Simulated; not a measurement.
A set of 12 reactions (ligand exchange), with CCSD(T)/CBS values in kJ/mol:

```json
{"reaction": "`CC([SiH3])[SiH2]F` + `CBO` → `CBO[SiH2]F` + `CC[SiH3]`", "ΔE": "-97.3"}
{"reaction": "`[AlH2][O]CS[SiH3]` + `[OH][In]([SH])[Br]` → `[SiH3][O][In]([SH])[Br]` + `[AlH2][O]CS`", "ΔE": "-45.1"}
{"reaction": "`C[Si]1([SeH])CO1` + H–F → `F[Si]1([SeH])CO1` + CH₄", "ΔE": "-127.9"}
{"reaction": "`C[NH][InH][OH]` + HCl → `[OH][InH][Cl]` + CH₃NH₂", "ΔE": "-111.7"}
{"reaction": "`BSCO` + `C[SiH](N)Cl` → `BN[SiH](C)Cl` + `OCS`", "ΔE": "-21.3"}
{"reaction": "`O[Si@@H](Cl)N[Si@@H](O)Cl` + NH₃ → `N[SiH](O)Cl` + `N[SiH](O)Cl`", "ΔE": "10.3"}
{"reaction": "`C[NH][Al]([NH2])[OH]` + H–F → `C[NH][Al]([OH])[F]` + NH₃", "ΔE": "-104.1"}
{"reaction": "`NCB/C=C/F` + H–F → `NCBF` + `C=CF`", "ΔE": "-110.5"}
{"reaction": "`[F][SbH][SeH]` + H₂S → `[F][SbH][SH]` + H₂Se", "ΔE": "18.2"}
{"reaction": "`FB1N[SiH2]1` + H₂S → `SB1N[SiH2]1` + H–F", "ΔE": "46.2"}
{"reaction": "`C[O][Mo]([OH])([F])(=[S])[Cl]` + HCl → `[OH][Mo]([F])(=[S])([Cl])[Cl]` + CH₃OH", "ΔE": "22.5"}
{"reaction": "`O[Si](O)(Cl)[SiH](F)Cl` + HCl → `O[Si](O)(Cl)[SiH](Cl)Cl` + H–F", "ΔE": "33.0"}
```

Calculated with an electronic-structure code (gas phase, PBE0-D4/def2-TZVP geometries, no zero-point term in ΔE). CCSD(T)/CBS adds triple-zeta CCSD(T) − MP2 to the extrapolated MP2 energy (def2 sets, frozen cores). This one scheme is used for every species. Functionals use def2-TZVPP. B3LYP here is the variant with VWN-RPA as its local correlation; programs differ in this. def2 core potentials past Kr. For Br, In, Mo, Sb, Se outer-core shells are correlated without core-valence functions, which leaves a few kJ/mol of doubt a bond. Scalar relativity is left out up to krypton. One conformer a species, not always the lowest. Close contacts that the SMILES don't draw, and that count in the energies: S···Al 2.50 Å in `[AlH2][O]CS[SiH3]`; S···Al 2.54 Å in `[AlH2][O]CS`.

Q: Give the mean, mean absolute and largest difference (level minus CCSD(T)/CBS, kJ/mol) for: r2SCAN-D4, PBE0-D4, B3LYP-D4, ωB97M-V, PBE, r2SCAN, B3LYP, HF/def2-TZVPP, CCSD/def2-TZVPP, CCSD(T)/def2-TZVPP, HF/def2-QZVPP, MP2/def2-QZVPP, HF/CBS(def2), MP2/CBS(def2). (Estimate.)

A: The calculation gave: 
| level | mean | mean absolute | largest |
| --- | --- | --- | --- |
| r2SCAN-D4 | -0.1 | 5.0 | -10.3 |
| PBE0-D4 | 1.2 | 4.9 | 12.5 |
| B3LYP-D4 | -1.0 | 3.9 | 8.8 |
| ωB97M-V | -1.0 | 3.9 | 9.9 |
| PBE | 1.6 | 5.4 | 15.8 |
| r2SCAN | -0.7 | 5.6 | -11.3 |
| B3LYP | -3.9 | 9.0 | 16.4 |
| HF/def2-TZVPP | -10.6 | 18.4 | -31.7 |
| CCSD/def2-TZVPP | -1.3 | 4.8 | -8.8 |
| CCSD(T)/def2-TZVPP | 0.3 | 2.8 | 7.7 |
| HF/def2-QZVPP | -11.0 | 19.3 | -31.1 |
| MP2/def2-QZVPP | -1.3 | 2.7 | -12.5 |
| HF/CBS(def2) | -11.0 | 19.4 | -31.0 |
| MP2/CBS(def2) | -1.3 | 3.8 | -15.4 |

The largest T1 diagnostic in the set is 0.025, for `C[O][Mo]([OH])([F])(=[S])[Cl]` (customary mark 0.02).

CCSD(T)/CBS is a level of theory with its own doubt, and the functionals carry their triple-zeta basis error, so these figures describe this set and don't rank the functionals.

Wall times of runs on species here (2 to 14 atoms): PBE0-D4/def2-TZVPP single point (39 runs), 0.15 to 16 s each on 2 to 8 threads, plus one NVIDIA H100 GPU for 4 of the runs; r2SCAN-D4/def2-TZVPP single point (39 runs), 0.45 to 18 s each on 2 to 8 threads, plus one NVIDIA H100 GPU for 4 of the runs; CCSD(T)/def2-QZVPP single point (8 runs), 0.75 to 87 s each on 2 threads, plus one NVIDIA H100 GPU for one of the runs; wB97M-V/def2-TZVPP single point (39 runs), 0.55 to 37 s each on 2 to 8 threads, plus one NVIDIA H100 GPU for 4 of the runs; PBE0-D4/def2-TZVP relaxation (39 runs), 0.6 s to 2.5 min each on 2 to 8 threads, plus one NVIDIA H100 GPU for 7 of the runs; PBE0-D4/def2-TZVP vibrational analysis (24 runs), 1.2 s to 3.9 min each on 2 to 8 threads, plus one NVIDIA H100 GPU for 2 of the runs. They ran on various AMD EPYC, Arm Neoverse and Intel Xeon processors (where recorded). Some hosts and some GPUs were shared with other jobs. The program was a development build.
